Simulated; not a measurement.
Starting geometry of a relaxation: [W(O)F4]+, multiplicity 2.

```xyz
6

W      0.0931    -0.0873     0.0853
O      1.2195    -0.6839     1.1853
F     -1.1115     0.6412    -1.0673
F      0.0401     1.7116     0.8209
F      1.0648    -0.3372    -1.5045
F     -1.3060    -1.2444     0.4804
```
Charge +1, spin multiplicity 2.

Describe the outcome of relaxing it with PBE0/def2-TZVP with def2 ECPs, unrestricted as run.

After 14 energy evaluations the energy has fallen by 46.3 kcal/mol and the intended bonds are there, in a shape that is distorted trigonal bipyramidal, trans F/F. The end point (C2v): minimum.

Final distances W1–O2 1.837 Å, W1–F3 1.785 Å, W1–F4 1.805 Å, W1–F5 1.805 Å, W1–F6 1.785 Å; angles at W1 80, 80, 95, 95, 95, 95, 120, 120, 121, 161°.

No other multiplicity that converged ends lower. At the end point <S²> = 0.76. Spin–orbit coupling is left out, which matters for heavy atoms. Bonds are judged by distance (1.2 times the sum of covalent radii, 1.32 for bridging hydrogen, 1.5 where pieces are held stiffly; atoms across a flat four-ring of two O, N, S or halogen bridges, and doubly bridged s-block atoms, are not joined).
